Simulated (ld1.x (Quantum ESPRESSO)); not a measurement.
**cobalt: excitation energies, all-electron against PAW**

```json
{
 "Element": "Co",
 "Generator": "ld1.x (Quantum ESPRESSO) 7.5",
 "Type": "PAW",
 "Functional": "PBE",
 "Relativity": "scalar-relativistic",
 "Frozen core": "[Ne]",
 "Valence charge": "17",
 "Reference configuration": "3s2 3p6 3d7 4s1.5 4p0.5",
 "Partial waves": "3s (bound): rcut 1.05, rcutus 1.30 bohr; 4s (bound): rcut 1.05, rcutus 1.30 bohr; 3p (bound): rcut 1.35, rcutus 1.80 bohr; 4p (bound): rcut 1.35, rcutus 1.80 bohr; 3d (bound): rcut 0.75, rcutus 0.95 bohr; 3d channel at -0.3 Ry: rcut 0.75, rcutus 0.95 bohr",
 "Local potential": "all-electron potential smoothed inside 1.35 bohr (lloc = -1)",
 "Core correction": "Bessel-smoothed model core inside 0.70 bohr",
 "Augmentation charge": "BESSEL, radius 0.75 bohr"
}
```

Energies are relative to the spin-unpolarised reference configuration 3s2 3p6 3d7 4s1.5 4p0.5; without spin polarisation the order of configurations can differ from experiment. The frozen-core shift is the all-electron ΔE with the core orbitals held at their reference shape minus the fully relaxed ΔE.

Its overlap operator is not positive definite in a basis up to 400 Ry (lowest eigenvalue s -0.07), so the file is unfit for use: the generalised eigenproblem breaks down once the basis is large enough, and its test numbers describe a broken file.

```
valence configuration  charge  ΔE all-electron (eV)  error AE − PS (meV)  frozen-core shift (meV)
  3s2 3p6 3d7 4s2 4p0       0                -2.135                 +0.2                     -0.2
  3s2 3p6 3d7 4s1 4p0      +1                 6.895                 -0.6                     +0.8
  3s2 3p6 3d7 4s0 4p0      +2                23.681                 -1.5                     +2.3
  3s2 3p6 3d7 4s0 4p1      +1                12.263                 -0.2                     +1.3
  3s2 3p6 3d8 4s0 4p0      +1                 4.336                 -2.9                     +4.4
  3s2 3p5 3d7 4s2 4p0      +1                71.388                  -43                      +19
  3s2 3p6 3d6 4s2 4p1       0                 7.525                 +0.2                     -3.9
```

Levels in the configuration 3s2 3p6 3d7 4s1 4p0:

```
level  all-electron (eV)  pseudo (eV)
   3s           -111.225     -111.225
   3p            -74.471      -74.468
   3d            -16.959      -16.959
   4s            -12.763      -12.762
```

A variational frozen-core shift is positive and of second order in the change. This column holds negative values, so the frozen-core run of ld1.x carries numerical noise or an error of first order here, and the column gives no more than the rough size of the effect.

The ghost test of this file was not conclusive.

Time and hardware: the calculation behind this took 3.1 s of wall time on one thread (processor not recorded).
